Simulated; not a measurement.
Cf LXXIV, configuration [Ar] 3d7 (the NIST ground configuration). Calculated with a radial shooting solver on a logarithmic mesh with Libxc functionals: Dirac Kohn-Sham, BLYP, spin-unpolarised, spherical densities, finite nucleus; open shells fill j = l - 1/2 first; Fermi nuclear charge, rms radius 5.84 fm (estimated from 0.836 A^(1/3) + 0.57 fm).

Spin-orbit splittings of the eigenvalues, e(l+1/2) - e(l-1/2), with zeta = 2 splitting/(2l+1) and mean radii in bohr:

| shell | occ. | splitting (eV) | zeta (eV) | <r> j=l-1/2 | <r> j=l+1/2 |
|---|---|---|---|---|---|
| 2p | 6 | 5312 | 3541 | 0.04083 | 0.05178 |
| 3p | 6 | 1340 | 893.5 | 0.1208 | 0.1385 |
| 3d | 7 | 271.0 | 108.4 | 0.1182 | 0.1234 |

The calculation behind this took 0.06 s on one thread (processor not recorded).
